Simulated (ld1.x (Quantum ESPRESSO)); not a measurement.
# Scattering properties, PAW potential for berkelium

berkelium (Bk), PAW, made with ld1.x (Quantum ESPRESSO) 7.5 (PBE, fully relativistic). Core [Xe] 4f14 5d10 5f8, reference 6s2 6p6 6d1 7s2 7p0. Waves: 6s (bound): rcut 1.65, rcutus 1.90 bohr; 7s (bound): rcut 1.65, rcutus 1.90 bohr; 6p (bound): rcut 2.65, rcutus 2.90 bohr; 7p (bound, empty): rcut 2.65, rcutus 2.90 bohr; 6d (bound): rcut 2.30, rcutus 2.95 bohr; 6d channel at 0.15 Ry: rcut 2.30, rcutus 2.95 bohr. Local part: all-electron potential smoothed inside 2.70 bohr (lloc = -2). Core correction: Bessel-smoothed model core inside 2.00 bohr. Augmentation charge: BESSEL, radius 1.15 bohr.

Open shells are filled in proportion to 2j + 1 (rel_dist='average').

The phase is arctan(r·u′/u) with u = r·R(r), unwrapped; energies in Ry, scanned from -6 to 5 Ry. A pole is an energy at which the radial function vanishes at the test radius. The pseudo phase is shifted by a multiple of π to meet the all-electron one at the reference energy, and phase errors are pseudo minus all-electron; the curves can meet again beyond the range given. Levels narrower than the energy grid can be missing from the lists of poles.

For each channel, where are the poles, and over which energies does the pseudopotential scatter like the atom?

```csv
channel,radius (bohr),reference energy (Ry),"poles, all-electron","poles, pseudo",unbroken range about the reference energy with phases within 0.05 rad,phase error 1 Ry above the reference energy (rad)
s,3.22,-0.34,"-4.23, 1.43","-4.23, 1.42",below 3.7,-0.000
p1/2,3.22,-0.12,"-2.62, 2.38","-2.62, 2.51",below 4.0,+0.009
p3/2,3.22,-0.07,"-1.61, 3.27","-1.61, 3.00",below 3.9,-0.024
d3/2,3.22,-0.17,0.46,0.46,the whole range,+0.000
d5/2,3.22,-0.13,0.59,0.59,the whole range,+0.000
```

The ghost test of this file was not conclusive.

Phases in the d3/2 channel:

```
E (Ry)  all-electron  pseudo
 -6.00         1.442   1.442
 -5.48         1.436   1.436
 -4.96         1.429   1.429
 -4.44         1.420   1.420
 -3.92         1.409   1.409
 -3.40         1.397   1.397
 -2.88         1.380   1.380
 -2.36         1.356   1.356
 -1.84         1.321   1.321
 -1.32         1.258   1.258
 -0.80         1.097   1.097
 -0.28        -0.121  -0.121
  0.24        -1.466  -1.466
  0.76        -1.662  -1.662
  1.28        -1.786  -1.786
  1.80        -1.972  -1.969
  2.32        -2.579  -2.555
  2.84        -4.016  -3.985
  3.36        -4.435  -4.422
  3.88        -4.571  -4.561
  4.40        -4.640  -4.632
  4.92        -4.686  -4.678
```

The calculation behind this needed 4 s of wall time on one thread (processor not recorded).
